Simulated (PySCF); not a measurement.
**Relativistic effects on the NMR shieldings of SMILES [O+]#[C-]->[Pd](<-[PH3])(<-[C-]#[O+])<-[C-]#[O+], C$_{3}$H$_{3}$O$_{3}$PPd**

Geometry:
```json
{"atom": "Pd1", "x (Å)": "-0.083", "y (Å)": "-0.005", "z (Å)": "-0.695"}
{"atom": "P2", "x (Å)": "0.259", "y (Å)": "-0.025", "z (Å)": "1.703"}
{"atom": "H3", "x (Å)": "0.717", "y (Å)": "1.135", "z (Å)": "2.385"}
{"atom": "H4", "x (Å)": "1.184", "y (Å)": "-0.924", "z (Å)": "2.302"}
{"atom": "H5", "x (Å)": "-0.816", "y (Å)": "-0.304", "z (Å)": "2.590"}
{"atom": "C6", "x (Å)": "1.725", "y (Å)": "0.010", "z (Å)": "-1.499"}
{"atom": "O7", "x (Å)": "2.754", "y (Å)": "0.027", "z (Å)": "-1.985"}
{"atom": "C8", "x (Å)": "-1.106", "y (Å)": "1.643", "z (Å)": "-1.066"}
{"atom": "O9", "x (Å)": "-1.706", "y (Å)": "2.583", "z (Å)": "-1.295"}
{"atom": "C10", "x (Å)": "-1.110", "y (Å)": "-1.646", "z (Å)": "-1.086"}
{"atom": "O11", "x (Å)": "-1.718", "y (Å)": "-2.580", "z (Å)": "-1.323"}
```

Method: GIAO shieldings at PBE0/pcSseg-1 (x2c-TZVPall-2c with s functions decontracted on Pd), gas phase, Gaussian nuclear model, structure from PBE0-D3(BJ)/def2-SVP; PySCF integrals, density fitting.

Equivalent atoms are averaged.

Isotropic shieldings, spin-free X2C:
```
    atoms  σ (ppm)
      Pd1      563
O7/O9/O11    -88.8
C6/C8/C10    -21.2
 H3/H4/H5    28.08
```

**Question.** What does spin–orbit coupling add to each value?

**Answer.** 
```
    atoms  place against the nearest atom past Zn  spin change  σ, full (ppm)
      Pd1                                  itself         +688           1251
O7/O9/O11                            2 bonds away         +1.2          -87.6
C6/C8/C10                                  bonded         +4.4          -16.7
 H3/H4/H5                            2 bonds away        +0.26          28.34
```

Spin change: spin–orbit X2C less spin-free X2C; at a heavy nucleus it also holds the spin-dependent field terms, which shield all compounds of the element alike (a few ppm at F already). Among H and C the largest spin change is at C6/C8/C10 (bonded): shielded by 4.4 ppm, so its chemical shift falls against a spin-free estimate.

**Question.** How much does spin–orbit coupling lower the total energy, and what happens to the HOMO–LUMO gap?

**Answer.** With screened-nuclear spin–orbit coupling the energy falls by 13.0 eV, nearly all of it in the cores of the heavy atoms; the gap goes from 5.78 to 5.77 eV.

Time and hardware: of two timed runs behind this (inputs of 11 atoms), the shorter took 82 s of wall time and the longer 5.1 min, on one thread of Intel Xeon Platinum 8488C. The hosts were shared with other jobs, which can slow a run.
